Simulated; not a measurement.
Md II, configuration [Xe] 4f14 5d10 5f14 6s1 6p6 7s1 (not the ground configuration). Calculated with a radial shooting solver on a logarithmic mesh with Libxc functionals: non-relativistic Kohn-Sham, PBE, spin-polarised, spherical densities, point nucleus; open shells are filled with parallel spins first (spin-orbit coupling, left out, can overturn this in heavy ions); relativity is left out, which matters for an element this heavy.

Unscreened Slater integrals over Kohn-Sham orbitals (hartree). They are taken over the spin-up orbitals.

\begin{tabular}{lr}
integral & value \\ \hline
F0(7s,7s) & 0.21838 \\
F0(7s,5f) & 0.28120 \\
G3(7s,5f) & 0.0099752 \\
F0(7s,6p) & 0.27027 \\
G1(7s,6p) & 0.018701 \\
F0(7s,6s) & 0.27354 \\
G0(7s,6s) & 0.010609 \\
F0(5f,5f) & 0.89792 \\
F2(5f,5f) & 0.44365 \\
F4(5f,5f) & 0.28954 \\
F6(5f,5f) & 0.21265 \\
F0(5f,6p) & 0.61890 \\
F2(5f,6p) & 0.24015 \\
G2(5f,6p) & 0.13055 \\
G4(5f,6p) & 0.099037 \\
F0(5f,6s) & 0.68071 \\
G3(5f,6s) & 0.14623 \\
F0(6p,6p) & 0.52450 \\
F2(6p,6p) & 0.28634 \\
F0(6p,6s) & 0.55581 \\
G1(6p,6s) & 0.38151 \\
F0(6s,6s) & 0.59490 \\
\end{tabular}

The run behind this took 0.59 s on one thread (processor not recorded).
